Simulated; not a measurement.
C₈H₁₄CuNO⁺, that is Cu(acnac)(C3H6) with one electron fewer, relaxed as a doublet with UKS PBE-D4/def2-SVP, starting from the PBE-D4/def2-SVP geometry of the neutral singlet. Force threshold 0.03 eV/Å.

The relaxation made no stability test and no search for a lower SCF solution. No other spin state of charge 1 was run.

Start:

```xyz
25

Cu    0.239   -1.085    0.064
O     1.773    0.103   -0.069
C     1.647    1.346   -0.369
C     2.939    2.147   -0.404
C     0.441    2.022   -0.653
C    -0.864    1.461   -0.666
C    -2.008    2.386   -1.033
N    -1.123    0.187   -0.390
H     3.055    2.682   -1.368
H     2.950    2.914    0.398
H     3.798    1.466   -0.257
H     0.519    3.092   -0.893
H    -1.976    3.316   -0.431
H    -2.993    1.902   -0.878
H    -1.936    2.689   -2.099
H    -2.122   -0.033   -0.458
C     0.883   -2.907    0.598
C    -0.518   -2.902    0.474
C    -1.465   -2.851    1.648
H     1.361   -2.842    1.592
H     1.521   -3.280   -0.219
H    -0.953   -3.272   -0.474
H    -2.362   -2.236    1.432
H    -1.829   -3.872    1.903
H    -0.977   -2.435    2.552
```

```csv
step,energy (eV),largest force component (eV/Å),SCF passes
1,-56660.2259,1.982,37
2,-56660.3551,0.862,39
3,-56660.4023,0.234,33
4,-56660.4078,0.227,31
5,-56660.4133,0.143,31
6,-56660.4190,0.102,32
7,-56660.4241,0.098,31
8,-56660.4268,0.087,33
9,-56660.4308,0.071,30
10,-56660.4325,0.091,31
11,-56660.4332,0.087,32
12,-56660.4343,0.070,32
13,-56660.4348,0.094,30
14,-56660.4350,0.011,30
```

Force components are those of the run's own axes.

End:

Cartesian coordinates in Å:
```
Cu 0.4127 -1.1034 0.0748
O 1.8462 0.1716 -0.2038
C 1.7414 1.4007 -0.4983
C 3.0008 2.1754 -0.7707
C 0.4762 2.0702 -0.6414
C -0.8157 1.4610 -0.5657
C -2.0151 2.3679 -0.6824
N -0.9727 0.1524 -0.4173
H 2.9693 2.6540 -1.7704
H 3.0907 2.9955 -0.0262
H 3.8826 1.5155 -0.6975
H 0.5093 3.1384 -0.9009
H -1.9682 3.1834 0.0667
H -2.9655 1.8176 -0.5508
H -2.0253 2.8487 -1.6828
H -1.9618 -0.1040 -0.2840
C 0.8474 -2.8502 1.1018
C -0.4070 -3.0191 0.5311
C -1.7097 -2.9032 1.2681
H 0.9589 -2.5859 2.1683
H 1.7576 -3.1914 0.5779
H -0.4572 -3.4797 -0.4751
H -2.5028 -2.4355 0.6507
H -2.0782 -3.9259 1.5035
H -1.6140 -2.3539 2.2246
```

By distances, no bond broke or formed. The bond that changes most is Cu1–C18, from 2.01 to 2.13 Å (atoms count from 1).

No frequencies were taken in this run, so the end may be a saddle point.

Hardware: 4 threads of Arm Neoverse V2 on a shared host. Wall time 87 s.
